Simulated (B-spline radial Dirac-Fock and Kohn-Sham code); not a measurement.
## Core and valence levels of Bh

System: the free bohrium atom, 1s2 2s2 2p6 3s2 3p6 3d10 4s2 4p6 4d10 4f14 5s2 5p6 5d10 5f14 6s2 6p6 6d4 7s2 7p1 (not the ground configuration); nuclear rms radius 5.9733 fm (A = 270).

The computed values come from an atomic code on a B-spline grid: Dirac-Fock ΔSCF + Breit + QED. Correlation and solid-state effects are left out. Energies are counted from the vacuum level.

All terms are in eV, carry their sign (relaxation lowers the binding energy) and add up to the binding energy; ⟨r⟩ is the mean radius of the orbital in the initial state.

```tsv
subshell	−ε (Koopmans)	relaxation	Gaunt	retardation	QED	binding energy	⟨r⟩ (bohr)
K	170244.3	-125.48	-917.14	89.05	-444.94	168845.8	0.011
L1	34058.0	-75.77	-122.68	10.27	-81.99	33787.8	0.044
L2	33027.0	-83.17	-203.23	15.95	-13.97	32742.5	0.035
L3	24630.1	-72.85	-115.50	30.20	-12.04	24460.0	0.047
M1	9105.7	-45.22	-26.23	2.40	-18.83	9017.8	0.116
M2	8624.7	-47.37	-42.32	2.56	-3.75	8533.8	0.108
M3	6600.5	-41.70	-23.41	6.46	-3.50	6538.3	0.130
M4	5864.6	-46.13	-18.27	1.93	1.11	5803.2	0.111
M5	5501.4	-44.45	-12.97	2.09	0.29	5446.4	0.117
N1	2582.7	-24.06	-6.63	0.62	-5.26	2547.4	0.249
N2	2352.9	-24.48	-10.74	0.60	-0.92	2317.4	0.245
N3	1781.4	-21.46	-5.29	1.66	-0.90	1755.4	0.285
N4	1424.5	-22.11	-3.38	0.29	0.35	1399.6	0.277
N5	1327.3	-21.31	-2.04	0.35	0.14	1304.5	0.289
N6	858.3	-22.81	-0.34	-0.13	0.38	835.4	0.269
N7	830.6	-22.38	0.28	-0.11	0.28	808.7	0.274
O1	656.4	-11.90	-1.64	0.14	-1.46	641.6	0.501
O2	555.5	-11.64	-2.63	0.12	-0.21	541.1	0.512
O3	400.0	-9.80	-1.11	0.41	-0.20	389.3	0.593
O4	251.2	-9.08	-0.49	0.03	0.12	241.8	0.637
O5	228.0	-8.60	-0.19	0.05	0.06	219.4	0.664
O6	54.15	-6.86	0.20	-0.05	0.09	47.52	0.815
O7	49.84	-6.62	0.29	-0.05	0.07	43.53	0.837
P1	116.8	-4.28	-0.29	0.02	-0.32	111.9	1.065
P2	80.85	-3.94	-0.44	0.01	-0.02	76.45	1.152
P3	50.52	-2.86	-0.12	0.06	-0.01	47.58	1.401
P4,5	11.47	-1.53	0.02	0.00	0.02	9.98	2.115
Q1	11.52	-0.65	-0.02	0.00	-0.03	10.81	2.873
Q2,3	4.53	-0.13	-0.01	0.00	0.00	4.39	4.905
```

For the deepest level, K (1s), the Breit terms make up -0.490 % of the binding energy, QED -0.264 % and orbital relaxation -0.074 %.
